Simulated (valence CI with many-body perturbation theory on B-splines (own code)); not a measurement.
# Energy levels of Rn²⁰⁺

Computed by configuration interaction combined with many-body perturbation theory (CI+MBPT): six valence electrons over a frozen Dirac-Fock core [Kr] 4d10 4f14, radial functions for each j: 9 s, 9 p, 8 d, 6 f, 3 g, 1 h, with the one-electron correlation potential Σ1, the two-electron term Σ2, the three-electron term Σ3, Breit, model QED; selected CI, second order for the rest, scaled by the run's own slope (own B-spline code, finite nucleus).

No measured levels were compared; by estimate levels hold to about 250 cm⁻¹ or 0.2 % of their energy and the worst to 1 %, as in measured heavy ions of charge 2 to 7; those with d or f electrons hold less well. The list stops below the first excitations out of the core.

Levels 1 to 9 of 9, with energies above the lowest level, (5s^2 5p1/2^2 5p3/2^2) J=2. "Leading %" is the weight of the configuration and term that name the level; weights of strongly mixed levels are sums over their largest components and can fall short. In the jj column 3d3/2^4 stands for four electrons in 3d with j = 3/2. Lifetimes count E1, E2, E3, M1 and M2 decay at the calculated energies, and are blank where another channel may lead or the interval is too uncertain; long ones can be off by a factor of two.

```csv
No.,Configuration,Term,J,E (cm⁻¹),Leading %,Lifetime,Second component,Leading jj
1,5s2 5p4,3P,2,0,70,,29 % 5s2 5p4 1D,5s^2 5p1/2^2 5p3/2^2 (99 %)
2,5s2 5p4,1S,0,37103,61,358 ms,38 % 5s2 5p4 3P,5s^2 5p1/2^2 5p3/2^2 (98 %)
3,5s2 5p4,3P,1,320260,99,1.46 μs,,5s^2 5p1/2 5p3/2^3 (99 %)
4,5s2 5p4,1D,2,339300,69,2.65 μs,29 % 5s2 5p4 3P,5s^2 5p1/2 5p3/2^3 (98 %)
5,5s2 5p3 5d,3F°,2,665900,29,256 ps,21 % 5s2 5p3 5d 3D°,5s^2 5p1/2^2 5p3/2 5d3/2 (96 %)
6,5s2 5p3 5d,3P°,1,674320,27,166 ps,26 % 5s2 5p3 5d 5D°,5s^2 5p1/2^2 5p3/2 5d3/2 (92 %)
7,5s2 5p4,3P,0,675300,61,627 ns,38 % 5s2 5p4 1S,5s^2 5p3/2^4 (98 %)
8,5s2 5p3 5d,3P°,0,677710,57,27.0 ns,31 % 5s2 5p3 5d 5D°,5s^2 5p1/2^2 5p3/2 5d3/2 (98 %)
9,5s2 5p3 5d,3F°,3,680900,28,12.1 ns,19 % 5s2 5p3 5d 5D°,5s^2 5p1/2^2 5p3/2 5d3/2 (91 %)
```

The ionisation energy to 5s2 5p3 2P°_3/2 of the next ion comes out as 532.19 eV (NIST: 550 ± 30 eV (theoretical)). All 9 levels together are meant to be complete up to 690640 cm⁻¹.

Time and hardware: the calculation behind this took 8 min (wall time) on one thread of Intel Xeon at 2.3 GHz. The host was shared, so the time is rough.
